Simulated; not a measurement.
Results of a calculation; reference values are marked as such.
The table gives one normalised radial function P(r) = r R(r) (large component) of Rn3+ in [Hg] 6p3 (r in bohr). Level of theory: Dirac Kohn-Sham, XLYP, spin-unpolarised, spherical densities, finite nucleus; open shells fill j = l - 1/2 first; Fermi nuclear charge, rms radius 5.6915 fm (a radial shooting solver on a logarithmic mesh with Libxc functionals).

r	P
0.001101	0.0181
0.001505	0.0246
0.002056	0.0340
0.002831	0.0479
0.003867	0.0676
0.005283	0.0958
0.007276	0.1367
0.00994	0.1904
0.01358	0.2562
0.0187	0.3258
0.02555	0.3687
0.0349	0.3395
0.04806	0.1775
0.06566	-0.1193
0.08971	-0.4327
0.1235	-0.4859
0.1688	-0.0618
0.2306	0.5726
0.3175	0.6804
0.4338	-0.0982
0.5926	-1.0630
0.8161	-1.2955
1.115	-0.8016
1.523	-0.2780
2.098	-0.0484
2.866	-0.0039
3.915	-0.0001
5.391	0.0000
7.365	0.0000
10.06	0.0000

Which n and l does it have? It may be an empty orbital.

Answer. n = 5, l = 1: the number of nodes gives n - l - 1 = 3, the rise at small r points to l (for j = l - 1/2 the large component starts outside the nucleus as r^gamma with gamma = sqrt(l^2 - (Z/c)^2) = 0.78 and the r^(l+1) term takes over further out; the orbital of l - 1 with the same j starts with the same power, but with a larger coefficient, and does not steepen), and the extent must fit the shell. The curve is that of 5p1/2; the two j differ most near the nucleus, where j = l - 1/2 has the larger amplitude, and in heavy atoms j = l - 1/2 is also the more compact. 5p1/2: eigenvalue -181.93 eV, 3 radial nodes at r = 0.0587, 0.174, 0.421 bohr, <r> = 0.811 bohr, 90 % of the charge inside 1.16 bohr.

Timing: the run behind this needed 0.17 s on one thread (processor not recorded).
